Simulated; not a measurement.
A set of 12 reactions (ligand exchange), with CCSD(T)/CBS values in kJ/mol:

| reaction | ΔE |
| --- | --- |
| `B[SiH2]CN` + H–F → `NC[SiH2]F` + BH₃ | -153.7 |
| `[SiH3]N1BC1` + `F[SiH](F)S` → `F[SiH](F)S[SiH3]` + `B1CN1` | 8.5 |
| `CC[SiH2][SiH3]` + `O[SiH2]S` → `[SiH3][SiH2]O[SiH2]S` + `CC` | -107.0 |
| `N[SiH2]S[SiH](N)Cl` + `C=N` → `C=N[SiH2]N` + `N[SiH](S)Cl` | 31.3 |
| `C#[C][AlH][GeH3]` + H₂Se → `[GeH3][SeH]` + `C#[C][AlH2]` | -24.1 |
| `OB(O)Br` + `CC[TeH]` → `CC[Te]B(O)O` + HBr | 32.7 |
| `C[SiH2]OC(F)F` + `SS` → `C[SiH2]SS` + `OC(F)F` | 21.4 |
| `C[CH2][AlH2]` + `N[SiH2]O[SiH3]` → `[AlH2][NH][SiH2]O[SiH3]` + `CC` | -126.1 |
| `[SiH3]O[Si]Br` + `[OH][AlH2]` → `[AlH2][O][SiH3]` + `O[Si]Br` | -8.7 |
| `B[SiH2]Cl` + `O[SiH]([SiH3])Cl` → `BO[SiH]([SiH3])Cl` + `[SiH3]Cl` | -155.2 |
| `BNC(C)O` + `BNC` → `BN(B)C` + `CC(N)O` | 55.6 |
| `C[CH2][GeH2][Cl]` + `CN[SiH2]Cl` → `C[N]([SiH2]Cl)[GeH2][Cl]` + `CC` | -30.8 |

Program: an electronic-structure code. Geometries: PBE0-D4/def2-TZVP. ΔE: electronic, gas phase. CCSD(T)/CBS is the MP2 limit (def2-TZVPP, def2-QZVPP) plus CCSD(T) − MP2 in def2-TZVPP, frozen cores. This one scheme is used for every species. Functionals use def2-TZVPP. B3LYP here is the variant with VWN-RPA as its local correlation; programs differ in this. def2 core potentials past Kr. For Br, Ge, Se, Te outer-core shells are correlated without core-valence functions, which leaves a few kJ/mol of doubt a bond. Scalar relativity is left out up to krypton. One conformer a species, not always the lowest.

(1) Give the mean, mean absolute and largest difference (level minus CCSD(T)/CBS, kJ/mol) for: PBE-D4, r2SCAN-D4, PBE0-D4, B2PLYP, PBE, B3LYP, MP2/def2-TZVPP, SCS-MP2/def2-TZVPP, CCSD/def2-TZVPP, HF/def2-QZVPP, MP2/def2-QZVPP, SCS-MP2/def2-QZVPP, MP2/CBS(def2), CCSD/CBS(def2). (Estimate.)

The largest T1 diagnostic in the set is 0.013, for `B1CN1` (customary mark 0.02).

CCSD(T)/CBS is a level of theory with its own doubt, and the functionals carry their triple-zeta basis error, so these figures describe this set and don't rank the functionals.

## Answers

(1) The program gave:
```csv
level,mean,mean absolute,largest
PBE-D4,4.6,8.8,20.7
r2SCAN-D4,1.0,2.2,6.6
PBE0-D4,3.0,6.4,13.9
B2PLYP,-1.4,4.8,-10.6
PBE,5.0,9.0,17.8
B3LYP,0.1,6.2,-16.0
MP2/def2-TZVPP,-2.6,3.3,-7.9
SCS-MP2/def2-TZVPP,-3.2,5.3,-13.2
CCSD/def2-TZVPP,-0.2,2.9,5.8
HF/def2-QZVPP,-5.8,15.7,-33.6
MP2/def2-QZVPP,-2.8,3.2,-8.1
SCS-MP2/def2-QZVPP,-3.3,5.0,-13.6
MP2/CBS(def2),-2.6,3.1,-7.4
CCSD/CBS(def2),-0.2,2.2,4.0
```

Wall times of runs on species here (2 to 14 atoms): PBE-D4/def2-TZVPP single point (46 runs), 0.2 to 8.5 s each on 2 to 4 threads, plus one NVIDIA H100 GPU for 3 of the runs; r2SCAN-D4/def2-TZVPP single point (46 runs), 0.5 to 16 s each on 2 to 4 threads, plus one NVIDIA H100 GPU for 3 of the runs; CCSD(T)/def2-QZVPP single point (11 runs), 0.75 s to 8.6 min each on 2 threads, plus one NVIDIA H100 GPU for one of the runs; PBE0-D4/def2-TZVP vibrational analysis (38 runs), 1.2 s to 3.7 min each on 2 to 4 threads. They ran on various AMD EPYC, Arm Neoverse and Intel Xeon processors (where recorded). Some hosts and some GPUs were shared, so the times are rough. The program was a development build.
